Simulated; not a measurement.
Values are calculated unless marked as measured or tabulated.
Ra IV, configuration [Hg] 6p4 6d1 (not the ground configuration).

Code: a radial shooting solver on a logarithmic mesh with Libxc functionals. Model: Dirac Kohn-Sham, PBE, spin-unpolarised, spherical densities, finite nucleus; open shells are shared between the two j in proportion to 2j + 1; Fermi nuclear charge, rms radius 5.7211 fm.

Energy parts (hartree):
| part | energy |
|---|---|
| total | -25036.1718 |
| kinetic | 29956.8575 |
| electron-nucleus | -63916.0883 |
| Hartree | 9363.7050 |
| exchange-correlation | -440.6460 |

Orbitals (lengths in bohr, moments of r in powers of bohr):
| orbital | occ. | eigenvalue (hartree) | <r^4> | <1/r> | <r^2> | small-component weight |
|---|---|---|---|---|---|---|
| 1s1/2 | 2 | -3819.290 | 2.478e-07 | 113.4 | 0.0002965 | 1.15e-01 |
| 2s1/2 | 2 | -702.0681 | 0.00003437 | 28.42 | 0.004399 | 2.68e-02 |
| 2p1/2 | 2 | -676.5343 | 0.00001988 | 28.39 | 0.003056 | 2.70e-02 |
| 2p3/2 | 4 | -563.5305 | 0.00003509 | 21.65 | 0.004227 | 2.32e-02 |
| 3s1/2 | 2 | -174.8835 | 0.001227 | 10.38 | 0.02844 | 9.14e-03 |
| 3p1/2 | 2 | -163.1770 | 0.001048 | 10.30 | 0.02565 | 9.10e-03 |
| 3p3/2 | 4 | -137.4550 | 0.001588 | 8.523 | 0.03185 | 8.00e-03 |
| 3d3/2 | 4 | -118.4230 | 0.001019 | 8.426 | 0.02404 | 7.89e-03 |
| 3d5/2 | 6 | -113.0881 | 0.001150 | 8.052 | 0.02571 | 7.60e-03 |
| 4s1/2 | 2 | -43.65881 | 0.02562 | 4.439 | 0.1335 | 3.25e-03 |
| 4p1/2 | 2 | -38.43731 | 0.02641 | 4.331 | 0.1340 | 3.16e-03 |
| 4p3/2 | 4 | -31.88909 | 0.03881 | 3.719 | 0.1628 | 2.73e-03 |
| 4d3/2 | 4 | -23.43486 | 0.04215 | 3.533 | 0.1647 | 2.52e-03 |
| 4d5/2 | 6 | -22.21817 | 0.04703 | 3.402 | 0.1741 | 2.42e-03 |
| 4f5/2 | 6 | -11.15316 | 0.05612 | 3.112 | 0.1748 | 2.07e-03 |
| 4f7/2 | 8 | -10.85061 | 0.05929 | 3.063 | 0.1798 | 2.03e-03 |
| 5s1/2 | 2 | -9.86711 | 0.5078 | 1.927 | 0.5999 | 9.83e-04 |
| 5p1/2 | 2 | -7.92206 | 0.6312 | 1.814 | 0.6622 | 8.93e-04 |
| 5p3/2 | 4 | -6.48431 | 0.9421 | 1.591 | 0.8084 | 7.54e-04 |
| 5d3/2 | 4 | -3.64987 | 1.797 | 1.356 | 1.082 | 5.70e-04 |
| 5d5/2 | 6 | -3.44437 | 2.033 | 1.309 | 1.150 | 5.40e-04 |
| 5f5/2 | 0 | -0.75941 | 30.64 | 0.7341 | 3.924 | 1.84e-04 |
| 5f7/2 | 0 | -0.74393 | 33.19 | 0.7181 | 4.089 | 1.76e-04 |
| 6s1/2 | 2 | -2.21345 | 12.70 | 0.8048 | 2.990 | 2.30e-04 |
| 6p1/2 | 1.33333 | -1.67273 | 20.34 | 0.7124 | 3.746 | 1.84e-04 |
| 6p3/2 | 2.66667 | -1.43578 | 30.75 | 0.6311 | 4.614 | 1.51e-04 |
| 6d3/2 | 0.4 | -0.79527 | 107.1 | 0.4621 | 8.449 | 8.41e-05 |
| 6d5/2 | 0.6 | -0.77180 | 118.9 | 0.4490 | 8.918 | 8.03e-05 |
| 7s1/2 | 0 | -0.75664 | 266.2 | 0.3626 | 13.90 | 5.88e-05 |

The highest occupied level is 6d5/2 at -21.002 eV. The density falls to 0.001 e/bohr^3 at r = 4.03 bohr. Summed over all electrons, <r^2> = 54.89 bohr^2, which gives a Langevin (diamagnetic) susceptibility term of -43.5 x 10^-6 cm^3/mol. The electron density at the nucleus is 4.434e+06 e/bohr^3.

Run time: the calculation behind this took 0.27 s on one thread (processor not recorded).
